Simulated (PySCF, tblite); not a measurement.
Species: C₇H₁₀F (doublet state).
Cartesian coordinates in Å at the GFN2-xTB level; atoms count from 1:
```xyz
18
C7H10F angstrom
C     -2.2024    1.1260   -0.3674
C     -2.0177   -0.1571   -0.6094
C     -1.4803   -1.1442    0.3934
F     -1.3613   -0.5579    1.6560
C     -0.1855   -1.6442   -0.0775
C      1.0405   -1.2451   -0.1997
C      1.5609    0.1464    0.1258
C      2.0766    0.8312   -1.1332
H     -2.0007    1.5522    0.6010
H     -2.5733    1.7957   -1.1239
H     -2.2133   -0.5951   -1.5778
H     -2.1954   -1.9711    0.5336
H      1.7979   -1.9169   -0.5869
H      2.3700    0.0390    0.8520
H      0.7632    0.7350    0.5776
H      2.4487    1.8251   -0.8945
H      2.8859    0.2581   -1.5809
H      1.2773    0.9292   -1.8646
```

The geometry is computed with GFN2-xTB (gas phase). This method treats the open shell by occupation alone, without spin polarisation.

Take the most abundant isotopes and a rigid rotor. The values belong to one conformer with, in the numbering `[CH2:1]=[CH:2][C@H:3]([F:4])/[C:5]=[CH:6]\[CH2:7][CH3:8]`, C1–C2–C3–F4 7°, C2–C3–C5–C6 73°, C5–C6–C7–C8 -116°.

(1) What are A, B and C (MHz)?

(2) What kind of rotor is it?

(3) Is it planar, by Δ = Ic − Ia − Ib?

(4) Give the other two planar moments, Paa and Pbb, and the rms extents of the mass along the axes.

(5) List the rotational levels J(Ka,Kc) to J = 5 (MHz).

(6) Estimate the classical rotational partition function at 10 K, 25 K and 50 K.

Results:

(1) Ia = 178.37, Ib = 366.64, Ic = 436.50 u·Å²; 505379 MHz·u·Å²/I gives A = 2833, B = 1378, C = 1158 MHz.

(2) An asymmetric top: κ = (2 × 1378 − 2833 − 1158)/(2833 − 1158) = -0.74.

(3) Not planar: Δ = Ic − Ia − Ib = -108.51 u·Å². For a rigid frame Δ = −2 Σ m c², so Σ m c² = 54.26 u·Å² lies off the ab plane: 10.97 from hydrogen and 43.28 from heavier atoms. The atom farthest from that plane is 1.81 Å away.

(4) Paa = Σ m a² = (Ib + Ic − Ia)/2 = 312.38 and Pbb = Σ m b² = (Ia + Ic − Ib)/2 = 124.11 u·Å². With the mass M = 113.08 u, the rms extents √(P/M) along a, b and c are 1.66, 1.05, 0.69 Å.

(5) Above 0(0,0):
J = 1: 1(0,1) 2536, 1(1,1) 3991, 1(1,0) 4212
J = 2: 2(0,2) 7585, 2(1,2) 8843, 2(1,1) 9505, 2(2,1) 13870, 2(2,0) 13893
J = 3: 3(0,3) 15103, 3(1,3) 16107, 3(1,2) 17429, 3(2,2) 21478, 3(2,1) 21593, 3(3,1) 29319, 3(3,0) 29320
J = 4: 4(0,4) 25029, 4(1,4) 25768, 4(1,3) 27964, 4(2,3) 31605, 4(2,2) 31938, 4(3,2) 39506, 4(3,1) 39516, 4(4,1) 50425, 4(4,0) 50425
J = 5: 5(0,5) 37308, 5(1,5) 37811, 5(1,4) 41078, 5(2,4) 44235, 5(2,3) 44970, 5(3,3) 52252, 5(3,2) 52294, 5(4,2) 63157, 5(4,1) 63158, 5(5,1) 77197, 5(5,0) 77197
Those of J = 1 are B + C, A + C and A + B.

(6) Point group C1, symmetry number σ = 1; q = (√π/σ)·√((kT/h)³/(ABC)), k/h = 20836.6 MHz/K: 2510 at 10 K, 9910 at 25 K, 28000 at 50 K.

For this open shell read J as N, the rotation without spin; fine and hyperfine splittings come on top. Its GFN2-xTB frequencies are all real (lowest 29 cm⁻¹). These are rigid-rotor constants of the computed structure; measured ground-state constants (B0) also hold zero-point vibration.

Time and hardware: one of the runs behind this (18 atoms in its input) needed 2.3 min of wall time on one thread (processor not recorded).
